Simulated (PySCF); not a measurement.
Cost against size for one kind of job: PySCF, PBE0-D3(BJ)/def2-SVP geometry optimisation, gas phase, def2 core potentials past Kr; work: geometry optimisation from a GFN2-xTB start. Hardware: one thread of an Arm Neoverse V1 (shared host). Times come from a shared host and carry two figures at best.

| species (SMILES) | atoms | electrons | basis functions | SCF cycles | gradient evaluations | wall time |
| --- | --- | --- | --- | --- | --- | --- |
| [H][Bi]([CH3])[CH3] | 10 | 102 | 89 | 26 | 4 | 15 s |
| CC#C[SiH2]Cl | 10 | 54 | 103 | 33 | 5 | 17 s |
| [F][Ag]<-[P](F)(F)F | 6 | 98 | 105 | 37 | 5 | 25 s |
| C=C(Br)SC | 10 | 74 | 117 | 27 | 4 | 22 s |
| OCc1cnsc1 | 12 | 60 | 127 | 73 | 10 | 61 s |
| C=CC[SiH2]/C=C\[SiH3] | 19 | 70 | 166 | 63 | 10 | ? |

Q: Estimate the withheld figures.

A: `C=CC[SiH2]/C=C\[SiH3]`: 2.3 min.

Q: With all rows, how does the wall time grow with the number of basis functions N?

A: A straight line through log(time) against log(N) has slope 3.8 between N = 89 and 166, and the rows scatter about it by a factor of about 1.4 (standard error of the fit). This is a fit to these rows, whose iteration counts differ, not the method's formal scaling.

Q: Which species took longest, and how many times the shortest run?

A: `C=CC[SiH2]/C=C\[SiH3]`, at 2.3 min: about 9.2 times the shortest (15 s).
